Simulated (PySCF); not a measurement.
Gas-phase reaction: 4 H2O + 4 C3H4 (allene) ⇌ C6H5OH (phenol) + 3 C2H5OH

Energies from PySCF (xtb for GFN2), thermal terms from the rigid-rotor harmonic-oscillator model, ideal gas at 1 bar. Table values come from the NASA 1993 polynomials. S°(298 K) at PBE0/def2-TZVP differs from the NASA 1993 table for C2H5OH (-11 J/mol/K); whether the harmonic model or the table's entry is off was not settled. † marks an energy on the PBE0/def2-TZVP geometry and frequencies; other levels use their own. CCSD(T) freezes the core. All species are closed-shell singlets. No R ln 2 is added for the mirror-image form of C2H5OH. CCSD(T) isn't extrapolated to the basis-set limit. The harmonic model lacks anharmonicity and excited electronic states, which grow with temperature; levels with a mode under 35 cm⁻¹ are left out. Internal rotation in C6H5OH (phenol), C2H5OH is treated as a harmonic vibration of one conformer, which makes the entropy rough. The table's entry may be an old estimate for C6H5OH (phenol) (not checked at source).

```csv
level,"ΔH°(298 K), kJ",minus table,"ΔG°(2000 K), kJ"
table,-597.6,-,572.6
BLYP/def2-TZVP†,-470.4,127.2,746.1
CCSD(T)/def2-SVP†,-685.6,-88.0,530.9
GFN2-xTB,-856.8,-259.2,376.7
M06-2X/def2-TZVP†,-631.3,-33.7,585.1
PBE0/def2-SVP†,-791.5,-193.9,425.0
LDA/def2-TZVP†,-796.6,-199.0,419.9
ωB97M-V/def2-TZVP†,-630.3,-32.7,586.2
```
